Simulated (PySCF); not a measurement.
**Dipole moment and polarisability of Ni(CS)3(CO)**

Compound: Ni(CS)3(CO), C₄NiOS₃ (singlet state).
Geometry (PBE0-D3(BJ)/def2-SVP, Å), atoms numbered from 1 in this order:
```xyz
9
C4NiOS3 angstrom
Ni    -0.0209   -0.0503   -0.0098
C     -0.0320   -0.0512    1.7799
S      0.0045    0.0015    3.3207
C      1.6703   -0.0598   -0.5920
S      3.1384   -0.0092   -1.0619
C     -0.8532    1.4082   -0.6293
S     -1.5190    2.7021   -1.1395
C     -0.8705   -1.5414   -0.6422
O     -1.3847   -2.4693   -1.0515
```

Level: wB97X-D/def2-SVPD (PySCF), static field, nuclei fixed, core orbitals frozen in the response. The polarisability tensor in these axes (au):

```
x   168.82 -20.68  -7.67
y   -20.68 145.36 -15.03
z    -7.67 -15.03 176.01
```

Problem. Diagonalise the tensor; give its mean and Δα, where Δα² is half the sum of the squared differences of the eigenvalues.

Solution. Principal values 127.47, 180.34 and 182.38 au; mean 163.40 au = 24.21 Å³ = 26.94 × 10⁻⁴⁰ C²·m²/J; Δα = 53.92 au (33 % of the mean).

Problem. What is the dipole moment, and where does it point?

Solution. (0.51, 0.86, 0.34) D, 1.06 D in size, pointing from the negative to the positive side. Measured along this direction, the outermost atoms are O9 at the negative end and S5, S7 and S3 at the positive end.

Problem. Sum over states: ᾱ = Σ f/ω², ω in Eh. What share falls to these 15 lowest TDDFT singlets (eV, f)? 3.25, 0.0000; 3.26, 0.0000; 3.43, 0.0003; 3.56, 0.0051; 3.57, 0.0022; 3.62, 0.0041; 3.64, 0.0102; 3.66, 0.0099; 3.67, 0.0004; 3.81, 0.0121; 3.82, 0.0022; 3.84, 0.0023; 3.95, 0.0047; 3.95, 0.0040; 4.00, 0.0002.

Solution. They add up to 3.09 au, 1.9 % of the 163.40 au; the largest single term is 0.62 au, from the state at 3.81 eV. Terms in order: 0.00, 0.00, 0.02, 0.30, 0.13, 0.23, 0.57, 0.55, 0.02, 0.62, 0.11, 0.11, 0.22, 0.19, 0.01 au. Higher excitations give the rest. The strengths listed sum to 0.058.

Problem. Give the principal axes and the span of the nuclei along them.

Solution. Largest value along (0.30, -0.50, 0.82), where the nuclei span 5.43 Å; middle along (0.83, -0.29, -0.48), 4.70 Å; least along (0.47, 0.82, 0.33), 4.14 Å. The response follows the extents in order.

Problem. Give the eigenvalues of the traceless quadrupole moment Θ = ½Σq(3rr − r²1), origin at the centre of nuclear charge.

Solution. -7.13, 3.43, 3.70 D·Å. The values depend on the origin, since the dipole doesn't vanish. The electronic extent ⟨r²⟩ about the same centre is 2567 bohr², a root-mean-square distance of 2.58 Å for the 108 electrons.

Geometry: PBE0-D3(BJ)/def2-SVP; no solvent, vibrations or thermal averaging.

These values come from a run that also computed excited states. On one thread, Arm Neoverse V2 (aarch64) (shared host), this took 68 s wall (grids of density and orbitals included) and 1.0 GiB of memory at its peak.

wB97X-D is run here without its empirical dispersion term; that term would change no orbital, density or response property at a fixed geometry.
